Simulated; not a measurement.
A set of 12 reactions (substitution), with CCSD(T)/CBS values in kJ/mol:

```csv
reaction,ΔE
`C[CH]1[AlH][SiH2]1` + `C[NH][GeH]([OH])[Cl]` → `C[NH][GeH]([Cl])[O]C` + `[CH2]1[AlH][SiH2]1`,45.3
`C=CCC1BC1` + `B[SeH]` → `B[Se]C=C` + `CC1BC1`,0.1
`O=C(O)C[SiH2]F` + CH₃OH → `COC[SiH2]F` + `O=CO`,91.1
`B/C=C(/C)F` + H–F → `C/C(F)=C\F` + BH₃,145.7
`NC[S][GeH3]` + `N[SiH3]` → `NCN[SiH3]` + `[SH][GeH3]`,17.7
`CO[SiH](F)OC` + `CB(C)S` → `CSB(C)C` + `CO[SiH](O)F`,-48.5
`CO[SiH2][S][GeH3]` + `[CH3][Mg][OH]` → `C[O][Mg][CH3]` + `O[SiH2][S][GeH3]`,2.3
`NC[SiH2]N` + `OCF` → `NCOCF` + `N[SiH3]`,38.2
`[SiH3]/C=C\CCl` + NH₃ → `N/C=C/[SiH3]` + `CCl`,3.8
`C=C(C)CN` + `[NH2][Mg][OH]` → `C[O][Mg][NH2]` + `C=CCN`,79.9
`N[SiH]([SiH3])CCl` + HI → `ClCI` + `N[SiH2][SiH3]`,54.3
`C=C=C(C)C` + HCl → `C=C=C(C)Cl` + CH₄,22.6
```

Computed with an electronic-structure code on PBE0-D4/def2-TZVP structures; ΔE is electronic, products minus reactants. CCSD(T)/CBS is the MP2 limit (def2-TZVPP, def2-QZVPP) plus CCSD(T) − MP2 in def2-TZVPP, frozen cores. This one scheme is used for every species. Double bonds are as drawn, so ΔE can hold a change between cis and trans. DFT in def2-TZVPP. B3LYP here is the variant with VWN-RPA as its local correlation; programs differ in this. def2 core potentials past Kr. For Ge, I, Mg, Se outer-core shells are correlated without core-valence functions, which leaves a few kJ/mol of doubt a bond. Scalar relativity is left out up to krypton. One conformer a species, not always the lowest.

Question: Give the mean, mean absolute and largest difference (level minus CCSD(T)/CBS, kJ/mol) for: PBE-D4, r2SCAN-D4, PBE0-D4, B3LYP-D4, ωB97M-V, r2SCAN, PBE0, HF/def2-TZVPP, MP2/def2-TZVPP, SCS-MP2/def2-TZVPP, CCSD(T)/def2-TZVPP, MP2/def2-QZVPP, HF/CBS(def2), MP2/CBS(def2). (An estimate is asked.)

Answer: the program gave:
| level | mean | mean absolute | largest |
| --- | --- | --- | --- |
| PBE-D4 | -4.5 | 4.6 | -14.3 |
| r2SCAN-D4 | -3.6 | 4.4 | -15.8 |
| PBE0-D4 | -2.1 | 3.0 | -13.5 |
| B3LYP-D4 | -4.6 | 6.2 | -11.2 |
| ωB97M-V | -1.4 | 3.8 | -9.5 |
| r2SCAN | -4.3 | 4.9 | -17.1 |
| PBE0 | -4.1 | 4.5 | -17.6 |
| HF/def2-TZVPP | -6.8 | 11.9 | -25.2 |
| MP2/def2-TZVPP | 1.5 | 3.0 | 8.5 |
| SCS-MP2/def2-TZVPP | -1.8 | 2.5 | -4.8 |
| CCSD(T)/def2-TZVPP | -0.9 | 2.6 | -5.3 |
| MP2/def2-QZVPP | 2.0 | 4.1 | 11.6 |
| HF/CBS(def2) | -7.1 | 12.2 | -24.9 |
| MP2/CBS(def2) | 2.4 | 5.1 | 13.8 |

The largest T1 diagnostic in the set is 0.016, for `O=CO` (customary mark 0.02).

CCSD(T)/CBS is a level of theory with its own doubt, and the functionals carry their triple-zeta basis error, so these figures describe this set and don't rank the functionals.

Wall-clock times of runs on species here (2 to 15 atoms): PBE-D4/def2-TZVPP single point (47 runs), 0.2 to 7.5 s each on 2 to 4 threads, plus one NVIDIA H100 GPU for 3 of the runs; B3LYP-D4/def2-TZVPP single point (47 runs), 0.25 to 11 s each on 2 to 4 threads, plus one NVIDIA H100 GPU for 3 of the runs; MP2/def2-QZVPP single point (35 runs), 2.5 to 51 s each on 2 to 4 threads, plus one NVIDIA H100 GPU for 4 of the runs; PBE0-D4/def2-TZVP vibrational analysis (33 runs), 1.2 s to 5.2 min each on 2 to 4 threads. They ran on various AMD EPYC, Arm Neoverse and Intel Xeon processors (where recorded). Some hosts and some GPUs were shared, so the times are rough. The program was a development build.
